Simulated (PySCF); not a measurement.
# Pa⁶²⁺ (protactinium, charge +62) across methods

[Ar] 3d10 4s1, 2S determinant. Calculation: PySCF 2.14, in an even-tempered Gaussian basis (17 s from 9.8 bohr⁻², ratio 2.5; 11 p from 13 bohr⁻², ratio 2.5; 7 d from 23 bohr⁻², ratio 2.5; 4 f from 56 bohr⁻², ratio 2.7; 4 g from 84 bohr⁻², ratio 2.7); the non-relativistic Hamiltonian (point nucleus). The B2PLYP total includes its PT2 part (frozen core); its orbital energies are those of the SCF part.

| method | E (hartree) | mean ε 3d α (eV) | mean ε 3d β (eV) | mean ε 4s α (eV) | Σ⟨r²⟩ (bohr²) | ⟨S²⟩ |
| --- | --- | --- | --- | --- | --- | --- |
| r2SCAN | -21742.44 | -7044.9 | -7043.2 | -3992.7 | 0.6238 | 0.750 |
| UHF | -21741.41222 | -7126.8 | -7125.1 | -4017.7 | 0.6236 | 0.750 |
| MN15 | -21745.02 | -7034.5 | -7035.2 | -3997.2 | 0.6249 | 0.750 |
| B2PLYP | -21742.67 | -7084.3 | -7082.8 | -4007.3 | 0.6237 | 0.750 |
| PBE | -21741.36 | -7035.7 | -7034.2 | -3994.2 | 0.6237 | 0.750 |
| PBE0 | -21741.80 | -7059.0 | -7057.5 | -4000.3 | 0.6237 | 0.750 |

Task: Estimate the same row for LDA.

Result: E (hartree) = -21730.68; mean ε 3d α (eV) = -7034.6; mean ε 3d β (eV) = -7033.2; mean ε 4s α (eV) = -3994.4; Σ⟨r²⟩ (bohr²) = 0.6240; ⟨S²⟩ = 0.750.

A non-relativistic calculation at this Z misses sizeable relativistic shifts. Spin-orbit coupling, which splits the p, d and f shells strongly at this Z, is absent.

Cost: 7 timed runs behind this took 2.1 to 13 s of wall time each (median 5.7 s), on one thread of Arm Neoverse N1. The hosts were shared with other jobs, which can slow a run. Work shared with other runs, such as the integrals, isn't counted.
